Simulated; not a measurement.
Np III, 91 electrons, occupied as [Rn] 5f5 (the NIST ground configuration). Method: scalar-relativistic Kohn-Sham, r2SCAN, spin-unpolarised, spherical densities, finite nucleus; meta-GGA in the generalised Kohn-Sham scheme; Fermi nuclear charge, rms radius 5.7436 fm; computed with a radial shooting solver on a logarithmic mesh with Libxc functionals.

Unscreened Slater integrals over Kohn-Sham orbitals (hartree). Empty in this configuration: 7s.

integral      value
F0(5f,5f)   0.63431
F2(5f,5f)   0.30594
F4(5f,5f)   0.19643
F6(5f,5f)   0.14300
F0(5f,6p)   0.54498
F2(5f,6p)   0.25101
G2(5f,6p)   0.18370
G4(5f,6p)   0.13211
F0(5f,6s)   0.61963
G3(5f,6s)   0.20501
F0(5f,5d)   0.77252
F2(5f,5d)   0.34801
F4(5f,5d)   0.21934
G1(5f,5d)   0.40183
G3(5f,5d)   0.24652
G5(5f,5d)   0.17526
F0(5f,7s)   0.31212
G3(5f,7s)  0.026164
F0(6p,6p)   0.50146
F2(6p,6p)   0.27441
F0(6p,6s)   0.54762
G1(6p,6s)   0.34187
F0(6p,5d)   0.61339
F2(6p,5d)   0.20100
G1(6p,5d)  0.059240
G3(6p,5d)  0.056247
F0(6p,7s)   0.30417
G1(6p,7s)  0.032355
F0(6s,6s)   0.61629
F0(6s,5d)   0.72781
G2(6s,5d)   0.12425
F0(6s,7s)   0.31214
G0(6s,7s)  0.014212
F0(5d,5d)    1.0398
F2(5d,5d)   0.55075
F4(5d,5d)   0.37495
F0(5d,7s)   0.32615
G2(5d,7s)  0.012547
F0(7s,7s)   0.25074

Derived for the open shells (J is the average intra-shell exchange parameter used in DFT+U). 5f: F4/F2 = 0.642, F6/F2 = 0.467, J = (286 F2 + 195 F4 + 250 F6)/6435 = 0.02511 hartree.

Timing: the calculation behind this took 0.2 s on one thread (processor not recorded).
